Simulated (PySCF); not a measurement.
germanium monoxide (GeO), singlet, geometry from GFN2-xTB.

The PySCF input:
```python
from pyscf import gto, scf
from pyscf.prop import polarizability

mol = gto.M(
    atom='''
Ge   -0.000000   -0.000000   -0.315157
O     0.000000    0.000000    1.260628
''',
    basis='aug-cc-pvdz',
    charge=0,
    spin=0,
    verbose=4,
)

mf = scf.RHF(mol)
mf.kernel()
alpha = mf.Polarizability().polarizability()[2, 2]
print('alpha_zz =', alpha)
```

Problem. Estimate the number of basis functions that HF/aug-cc-pVDZ, polarisability in PySCF returns for this input.

Solution. 59

Problem. Estimate the dipole moment that HF/aug-cc-pVDZ, polarisability returns for this input.

Solution. 3.88 D
